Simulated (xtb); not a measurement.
C$_{2}$H$_{5}$, doublet, geometry from GFN2-xTB; GFN2-xTB with ALPB(water) (xtb 6.7.1).

Starting point, a job that works:

The xtb input:
```
$ xtb mol.xyz --gfn 2 --chrg 0 --uhf 1 --alpb water --json

# file mol.xyz
7

C     -0.02614715    -0.68564880    -0.01471818
C      0.00914777     0.78429993     0.01653914
H      0.98817534    -1.11000404    -0.01568722
H     -0.53087951    -1.08690884     0.86435588
H     -0.52155198    -1.05009079    -0.91400379
H      0.10921562     1.30609826     0.94783358
H      0.05703688     1.34899869    -0.89342413
```

It converges to -6.73566 Eh.

Edit:
```diff
-$ xtb mol.xyz --gfn 2 --chrg 0 --uhf 1 --alpb water --json
+$ xtb mol.xyz --gfn 3 --chrg 0 --uhf 1 --alpb water --json
```

Task: Predict the outcome of the edited job.

Result: --gfn 3 names no method. The program accepts it and gives the same energy as the correct input, -6.73566 Eh, so here the slip does no harm.

Edit:
```diff
-$ xtb mol.xyz --gfn 2 --chrg 0 --uhf 1 --alpb water --json
+$ xtb mol.xyz --gfn 2 --chrg 0 --uhf 1 --json
 # file mol.xyz
-7
+6
```

Task: Predict the outcome of the edited job.

Result: The first line of the XYZ file counts one atom too few, and --alpb water is dropped as well. xtb reads only the first six atoms, so it computes a gas-phase C$_{2}$H$_{4}$ fragment (CH$_{3}$CH), with closed-shell occupations despite --uhf 1, in place of the solvated ethyl radical. The run ends without an error, but with the wrong result: -6.15230 Eh against -6.73566 Eh for the correct input (366.1 kcal/mol). Nearly all of this comes from the missing H atom; the solvation term of the correct run is only -0.00048 Eh. Signs: gap 0.85 eV in place of 11.80 eV; gradient norm 0.046 Eh/bohr in place of 0.001 Eh/bohr.

Edit:
```diff
-$ xtb mol.xyz --gfn 2 --chrg 0 --uhf 1 --alpb water --json
+$ xtb mol.xyz --gfn 2 --chrg 0 --uhf 1 --alpb water --charge=0 --json
```

Task: Predict the outcome of the edited job.

Result: An option is misspelt. The program ignores the option; the run is otherwise unchanged.

Edit:
```diff
-$ xtb mol.xyz --gfn 2 --chrg 0 --uhf 1 --alpb water --json
+$ xtb mol.xyz --gfn 2 --chrg 0 --uhf 1 --alpb water --iterations 3 --json
```

Task: Predict the outcome of the edited job.

Result: --iterations 3 is too few SCF cycles. The run doesn't converge: `-1- scf: Self consistent charge iterator did not converge`.
